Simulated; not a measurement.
Reaction (ligand exchange at the Al–C bond): `[CH3][SnH2][CH2][AlH2]` + ethanol → `CC[O][AlH2]` + `[CH3][SnH2][CH3]`

Program: an electronic-structure code. Geometries: PBE0-D4/def2-TZVP. ΔE: electronic, gas phase. CBS: MP2 limit from def2 TZ/QZ plus the TZ coupled-cluster correction, frozen cores. Functionals use def2-TZVPP. def2 core potentials past Kr. For Sn outer-core shells are correlated without core-valence functions, which leaves a few kJ/mol of doubt a bond. One conformer a species, not always the lowest.

`[CH3][SnH2][CH2][AlH2]`:

```xyz
13

C     0.091    1.866   -1.385
Sn   -0.859    0.171   -0.494
C     0.063   -0.308    1.402
Al    0.815   -2.072    1.157
H    -0.043    2.741   -0.748
H     1.157    1.669   -1.498
H    -0.339    2.071   -2.366
H    -0.642   -1.199   -1.526
H    -2.542    0.413   -0.304
H     0.802    0.476    1.584
H    -0.721   -0.247    2.159
H    -0.051   -3.362    1.489
H     2.269   -2.220    0.530
```

`CCO`:

Z-matrix (Å, degrees):
```
C
C 1 1.513
H 1 1.092 2 110.6
H 1 1.093 2 110.8 3 120.4
H 1 1.095 2 111.1 3 -120.1
O 2 1.413 1 112.9 3 56.8
H 2 1.099 1 110.2 3 -178.8
H 2 1.093 1 110.3 3 -60.9
H 6 0.961 2 108.2 1 58.8
```

`CC[O][AlH2]`:

Z-matrix (Å, degrees):
```
C
C 1 1.512
H 1 1.092 2 110.4
H 1 1.093 2 110.6 3 120.1
H 1 1.093 2 110.8 3 -119.9
O 2 1.403 1 111.0 3 57.1
H 2 1.097 1 109.6 3 -62.6
H 2 1.100 1 109.8 3 -179.8
Al 6 1.687 2 133.7 1 115.7
H 9 1.585 6 118.7 2 0.6
H 9 1.577 6 116.4 2 -179.4
```

`[CH3][SnH2][CH3]`:

```xyz
11

C     0.575    1.499   -0.810
Sn   -0.750    0.219    0.283
C     0.147   -1.710    0.539
H     0.125    2.483   -0.946
H     0.784    1.070   -1.791
H     1.514    1.614   -0.269
H    -2.229    0.058   -0.570
H    -1.082    0.908    1.817
H     0.356   -2.156   -0.434
H     1.083   -1.615    1.091
H    -0.522   -2.369    1.092
```

```json
{"level": "r2SCAN", "ΔE (kcal/mol)": "-30.2"}
{"level": "HF/def2-QZVPP", "ΔE (kcal/mol)": "-33.8"}
{"level": "MP2/def2-QZVPP", "ΔE (kcal/mol)": "-30.0"}
{"level": "CCSD/CBS(def2)", "ΔE (kcal/mol)": "-29.9"}
```

**Question.** What does CCSD(T)/CBS give? (Estimate.)

**Answer.** The program gave: -29.3 kcal/mol. The listed levels differ from it by -0.9, -4.5, -0.7, -0.6 kcal/mol.

Largest T1 diagnostic among the species: 0.012.

In def2-TZVPP, CCSD(T) changes the Hartree–Fock value by +3.6 kcal/mol (the triples alone add +0.6 kcal/mol) and MP2 changes it by +3.3 kcal/mol.

CCSD(T)/CBS has its own doubt, a few kJ/mol and more with outer-core shells, so smaller differences from it don't rank the levels.

Wall times of runs on species here (9 to 13 atoms): PBE0-D4/def2-TZVPP single point (4 runs), 1.1 to 3.9 s each; MP2/def2-QZVPP single point (4 runs), 7.5 to 35 s each; PBE0-D4/def2-TZVP relaxation (4 runs), 6.5 s to 1.8 min each; PBE0-D4/def2-TZVP vibrational analysis (3 runs), 62 s to 3.3 min each; CCSD(T)/def2-TZVPP single point (4 runs), 24 s to 4.4 min each. They ran on 2 to 4 threads of Arm Neoverse V1 or Intel Xeon 6975P-C (where recorded). Some hosts were shared, so the times are rough. The program was a development build.
